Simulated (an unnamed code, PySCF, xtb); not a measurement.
Reaction 2 R1 → P1, each structure at its B3LYP-D3(BJ)/def2-TZVP stationary point, reached from a drawn start (curvature not checked).
P1, H4S2 (SMILES S.S) (charge 0, multiplicity 1):
```xyz
6

S     -0.0136     0.9766     1.5780
H      0.8603     0.0422     1.9860
H     -1.0715     0.2474     1.9686
H     -0.0442    -0.2480    -0.8436
S     -0.0221    -1.0247    -1.9445
H      0.2909     0.0067    -2.7445
```
R1: H2S (SMILES S), charge 0, multiplicity 1.

P less R. No zero-point or thermal terms. One arrangement of each flexible species, with no search for the lowest. No counterpoise correction.

Frozen-core correlation throughout. CBS: X⁻³ extrapolation of the correlation energy, Hartree–Fock from the larger set.

Run with the unnamed code (Gaussian basis) for Hartree–Fock, density functionals and correlated methods; PySCF for the D3/D4 terms; xtb for the GFN methods. Each number belongs to the level named beside it.

The comparison value is -1.66 kcal/mol (MP2/CBS(aug-cc-pV(T+d)Z, aug-cc-pV(Q+d)Z) + ΔCCSD(T)/aug-cc-pV(T+d)Z). It is a level with limits of its own, not the exact answer.

Question: Order these levels by how close they come to the comparison value for the reaction energy, closest first: GFN1-xTB, B3LYP-D3(BJ)/def2-TZVPPD, revPBE/def2-TZVPPD, PBE/def2-TZVPPD. Give each level's value less the comparison value.

Answer: PBE/def2-TZVPPD (-0.10 kcal/mol), B3LYP-D3(BJ)/def2-TZVPPD (-0.41 kcal/mol), GFN1-xTB (-0.76 kcal/mol), revPBE/def2-TZVPPD (1.02 kcal/mol)

The unnamed code is a quantum-chemistry and plane-wave program.
